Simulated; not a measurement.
Reaction (formal exchange of groups at a B–O bond): `CCOBO` + `CO[SiH3]` → `CO[SiH2]BO` + `CCO`

Calculated with an electronic-structure code (gas phase, PBE0-D4/def2-TZVP geometries, no zero-point term in ΔE). CCSD(T)/CBS adds triple-zeta CCSD(T) − MP2 to the extrapolated MP2 energy (def2 sets, frozen cores). DFT in def2-TZVPP. B3LYP here is the variant with VWN-RPA as its local correlation; programs differ in this. Each species was taken in one conformer, which may not be the lowest.

`CCOBO`:

Cartesian coordinates in Å:
```
C -0.177 -1.233 -1.200
C -0.008 -0.873 0.256
O -0.460 0.448 0.499
B 0.398 1.445 0.826
O -0.077 2.700 1.028
H 0.122 -2.270 -1.371
H -1.218 -1.120 -1.507
H 0.439 -0.590 -1.833
H 1.039 -0.970 0.561
H -0.603 -1.540 0.887
H 1.575 1.253 0.946
H -1.030 2.749 0.908
```

`CO[SiH3]`:

Z-matrix (Å, degrees):
```
C
O 1 1.408
H 1 1.091 2 108.3
H 1 1.096 2 111.5 3 119.2
H 1 1.096 2 111.5 3 -119.2
Si 2 1.642 1 122.4 3 -179.7
H 6 1.481 2 106.5 1 179.8
H 6 1.490 2 110.9 1 59.7
H 6 1.490 2 110.9 1 -60.1
```

`CO[SiH2]BO`:

Z-matrix (Å, degrees):
```
C
O 1 1.408
H 1 1.096 2 111.3
H 1 1.091 2 108.6 3 -119.4
H 1 1.096 2 111.3 3 121.2
Si 2 1.663 1 123.8 3 -61.0
B 6 2.026 2 99.8 1 -180.0
H 6 1.495 2 109.9 1 58.3
H 6 1.495 2 109.9 1 -58.3
O 7 1.348 6 115.1 2 0.0
H 7 1.199 6 127.9 2 -180.0
H 10 0.967 7 111.6 6 -0.0
```

`CCO`:

Cartesian coordinates in Å:
```
C -0.495 0.369 -0.673
C 0.627 -0.137 0.208
O 0.233 -0.308 1.554
H -0.141 0.537 -1.693
H -0.894 1.309 -0.285
H -1.314 -0.355 -0.722
H 1.444 0.588 0.234
H 1.037 -1.071 -0.200
H -0.497 -0.933 1.577
```

Is it downhill or uphill in electronic energy at CCSD(T)/CBS, and by how much? (An estimate is asked.)

Computed: Uphill: ΔE = +159.3 kJ/mol.

What do these levels give: B3LYP-D4, PBE, HF/def2-TZVPP, CCSD(T)/def2-TZVPP, HF/def2-QZVPP, MP2/def2-QZVPP? (Best estimate.)

The program gave: B3LYP-D4 161.9, PBE 146.6, HF/def2-TZVPP 183.7, CCSD(T)/def2-TZVPP 161.4, HF/def2-QZVPP 184.8, MP2/def2-QZVPP 166.4 kJ/mol.

Largest T1 diagnostic among the species: 0.013.

From PBE to PBE0 (25 % exact exchange), in def2-TZVPP and without D4, ΔE moves by +6.3 kJ/mol. In def2-TZVPP, CCSD(T) changes the Hartree–Fock value by −22.3 kJ/mol (the triples alone add −2.4 kJ/mol) and MP2 changes it by −16.4 kJ/mol.

Wall-clock times of runs on species here (9 to 12 atoms): PBE0-D4/def2-TZVPP single point (4 runs), 2.2 to 3.1 s each on 2 to 4 threads; B3LYP-D4/def2-TZVPP single point (4 runs), 2.5 to 4.6 s each on 2 to 4 threads; PBE0-D4/def2-TZVP relaxation (4 runs), 14 to 34 s each on 2 to 4 threads; MP2/def2-QZVPP single point (4 runs), 15 to 25 s each on 2 to 4 threads; PBE0-D4/def2-TZVP vibrational analysis (2 runs), 63 to 80 s each on 2 threads; CCSD(T)/def2-TZVPP single point (4 runs), 30 s to 3.2 min each on 2 to 4 threads. The processor was Arm Neoverse V1 (where recorded). Some hosts were shared with other jobs. The program was a development build.
